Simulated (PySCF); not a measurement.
An unknown gives this computed stick spectrum. Method: PySCF, TDDFT B3LYP/def2-SVPD, vertical, gas phase, core orbitals frozen in the response. Geometries: GFN2-xTB, one conformer each.

```
state  E (eV)  λ (nm)       f
   S1    3.57   347.5  0.0004
   S2    5.91   209.9   0.273
   S3    6.54   189.6  0.0014
   S4    6.58   188.6  0.0037
   S5    6.70   185.0   0.033
   S6    6.78   183.0  0.0005
   S7    7.08   175.2  0.0070
   S8    7.21   171.9  0.0013
```

Triplets computed (Tamm–Dancoff): 3.14, 3.64, 5.79 eV.

Task: Which structure fits? All have the formula C6H10O.
A. `C/C=C/C=C\CO`
B. `C#C[C@H](C)COC`
C. `CC(C(=O)C=C)C`

Result: C. Its S1, at 3.57 eV, is the lowest among the candidates; the nearest of the others has S1 at 5.28 eV. S1 is HOMO→LUMO (98%). Löwdin shares by element: HOMO oxygen 58%, carbon 32% or more; LUMO carbon 65% or more, oxygen 19% (atoms not listed hold the other 16%). At the same level the other candidates give, for their lowest levels:
- `C#C[C@H](C)COC`: 6.72 eV (f 0.000); 6.84 eV (f 0.018); 6.90 eV (f 0.009); 6.91 eV (f 0.001); 7.27 eV (f 0.042); T1 5.57 eV; HOMO -7.38, LUMO 0.43 eV
- `C/C=C/C=C\CO`: 5.28 eV (f 0.634); 5.85 eV (f 0.002); 5.94 eV (f 0.099); 6.11 eV (f 0.012); 6.16 eV (f 0.000); T1 3.08 eV; HOMO -6.23, LUMO -1.01 eV

Conformer computed: `[CH2:1]=[CH:2][C:3](=[O:4])[CH:5]([CH3:6])[CH3:7]`: C1–C2–C3–O4 -3°, C2–C3–C5–C6 78°.

Time and hardware: 3 timed runs behind this (TDDFT B3LYP/def2-SVPD; inputs of 17 atoms) needed 29 to 59 s of wall time each, on one thread of Arm Neoverse V2 (where recorded). Some hosts were shared with other jobs, which can slow a run.
